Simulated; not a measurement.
Computed order of ionisation of potassium. At each step one electron was removed from each of the four highest sub-shells of the ion before, moves of one valence electron (up to charge 6) and the configuration listed by NIST were tried, and the lowest configuration was kept. All-electron calculation, non-relativistic Kohn-Sham, PBE, spin-polarised, spherical densities, point nucleus. Program: a radial shooting solver on a logarithmic mesh with Libxc functionals. Open shells are filled with parallel spins first.

| species | lowest configuration found | NIST configuration | margin to the next tried (eV) | IE (eV) | NIST IE (eV) | kind |
|---|---|---|---|---|---|---|
| K | [Ar] 4s1 | same | 1.560 | 4.449 | 4.341 | exp. |
| K+ | [Ar] | same | 20.079 | 31.639 | 31.625 | exp. |
| K2+ | [Ne] 3s2 3p5 | same | 16.716 | 45.789 | 45.803 | semi-emp. |
| K3+ | [Ne] 3s2 3p4 | same | 17.157 | 60.659 | 60.92 | semi-emp. |
| K4+ | [Ne] 3s2 3p3 | same | 17.558 | 81.943 | 82.7 | semi-emp. |
| K5+ | [Ne] 3s2 3p2 | same | 11.833 | 99.561 | 99.4 | semi-emp. |
| K6+ | [Ne] 3s2 3p1 | same | 13.492 | 117.58 | 117.6 | exp. |
| K7+ | [Ne] 3s2 | same | 15.668 | 154.28 | 154.87 | semi-emp. |
| K8+ | [Ne] 3s1 | same | 291.46 | 176.20 | 175.82 | semi-emp. |
| K9+ | [Ne] | same | 297.64 | 503.96 | 503.7 | semi-emp. |
| K10+ | [He] 2s2 2p5 | same | 65.694 | 565.55 | 566 | semi-emp. |
| K11+ | [He] 2s2 2p4 | same | 61.959 | 628.06 | 631 | semi-emp. |
| K12+ | [He] 2s2 2p3 | same | 57.772 | 716.41 | 714.7 | semi-emp. |
| K13+ | [He] 2s2 2p2 | same | 26.004 | 786.82 | 786.3 | semi-emp. |

Reference values: NIST Atomic Spectra Database (exp. = measured, semi-emp. = semi-empirical, theory = theoretical value adopted there). Open shells are spherical and high-spin; term and fine-structure splittings are not resolved.

Timing: 15 timed runs behind this took 0.09 to 5.2 s of wall time each (median 0.12 s), on one thread (processor not recorded).
